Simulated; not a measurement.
Geometry optimisation, DFT r2SCAN-D3(BJ), scalar-relativistic, plane waves, PAW.

Input:

```yaml
accuracy: low
crystal:
  lattice:
    - [7.522599, 0.0, 0.0]
    - [0.0, 7.522599, 0.0]
    - [0.0, 0.0, 7.522599]
  atoms:
    - { symbol: C, position: [0.5479876, 0.3931151, 0.2452701] }
    - { symbol: O, position: [0.5491168, 0.3831139, 0.4016288] }
    - { symbol: O, position: [0.5468585, 0.4031163, 0.0889114] }
    - { symbol: C, position: [0.291304, 0.5456622, 0.609943] }
    - { symbol: O, position: [0.1980069, 0.6575633, 0.5522963] }
    - { symbol: O, position: [0.384601, 0.4337611, 0.6675897] }
    - { symbol: C, position: [0.8332059, 0.1180735, 0.6684508] }
    - { symbol: O, position: [0.6804834, 0.126079, 0.6343759] }
    - { symbol: O, position: [0.9859284, 0.110068, 0.7025256] }
    - { symbol: O, position: [0.5301832, 0.9561287, 0.1822217] }
    - { symbol: C, position: [0.602072, 0.8072139, 0.1123263] }
    - { symbol: O, position: [0.6407867, 0.7869649, -0.0428094] }
    - { symbol: H, position: [0.5172778, 1.0398016, 0.0831691] }
    - { symbol: H, position: [0.6198044, 0.707992, 0.2175642] }
    - { symbol: O, position: [-0.0618207, 0.2073677, 0.3270031] }
    - { symbol: C, position: [0.054544, 0.3427308, 0.34611] }
    - { symbol: O, position: [0.2132361, 0.3329817, 0.3196961] }
    - { symbol: H, position: [0.0084978, 0.1045664, 0.2887107] }
    - { symbol: H, position: [-0.0168519, 0.462273, 0.3890835] }
    - { symbol: O, position: [0.143168, 0.0222493, 0.9840952] }
    - { symbol: C, position: [0.2431928, 0.1548706, 0.9160098] }
    - { symbol: O, position: [0.3546604, 0.1372135, 0.8009485] }
    - { symbol: H, position: [0.1799226, -0.0861687, 0.9218557] }
    - { symbol: H, position: [0.2078211, 0.2804408, 0.9809361] }
basis:
  ecutwfc: 500.0
kpoints:
  mp_grid: { grid: [1, 1, 1] }
hamiltonian:
  xc: r2scan
  dispersion: d3bj
scf:
  occupations: { method: fermi_dirac, width: 0.05 }
  lower_state_search: "off"
relax:
  f_tol: 0.3
  max_steps: 15
  adjacent_minimum: "off"
```

Launched with:

```bash
$ dft run input.yaml --threads 1 --pin off --max-ram 3072MiB --backend cpu --events-out ev --progress --plain --runs-dir out
```

Task: Where does it end, and by what steps?

Result: The run ended unconverged. Limits of this set-up: coarse k mesh, low accuracy level. After 14 steps the energy has fallen by 1.799 eV; O8 moved furthest, 1.81 Å.

| step | energy less start (eV) | largest force component (eV/Å) | accepted |
| --- | --- | --- | --- |
| 0 | 0.0000 | 2.685 | yes |
| 1 | -0.6444 | 1.017 | yes |
| 2 | -0.9211 | 0.893 | yes |
| 3 | -1.0186 | 1.325 | yes |
| 4 | -1.1640 | 0.943 | yes |
| 5 | -1.2741 | 1.113 | yes |
| 6 | -1.3526 | 0.810 | yes |
| 7 | -1.4244 | 0.810 | yes |
| 8 | -1.4763 | 1.084 | yes |
| 9 | -1.5294 | 0.687 | yes |
| 10 | -1.5783 | 0.928 | yes |
| 11 | -1.5826 | 1.206 | yes |
| 12 | -1.7004 | 0.674 | yes |
| 13 | -1.7571 | 0.586 | yes |
| 14 | -1.7989 | 0.727 | yes |

```xyz
24
Lattice="7.5226 0.0000 0.0000 0.0000 7.5226 0.0000 0.0000 0.0000 7.5226" Properties=species:S:1:pos:R:3
C 4.211 2.771 2.144
O 4.323 3.062 3.262
O 4.124 2.497 1.017
C 1.748 5.145 4.789
O 1.112 5.840 4.105
O 2.364 4.443 5.481
C 5.969 0.129 4.571
O 5.352 -0.683 4.011
O 6.585 0.947 5.125
O 4.321 6.590 0.784
C 5.579 6.167 0.673
O 6.258 6.227 -0.334
H 3.951 6.894 -0.085
H 5.940 5.779 1.624
O -0.614 1.891 2.190
C 0.194 2.754 2.807
O 1.323 3.012 2.472
H -0.138 1.492 1.425
H -0.314 3.196 3.671
O 0.597 0.581 7.611
C 1.839 0.766 7.141
O 2.454 -0.058 6.505
H 0.211 -0.272 7.319
H 2.226 1.746 7.437
```

The run took 4.3 min on 1 thread of Arm Neoverse V2 (shared host), peak memory 0.82 GiB.
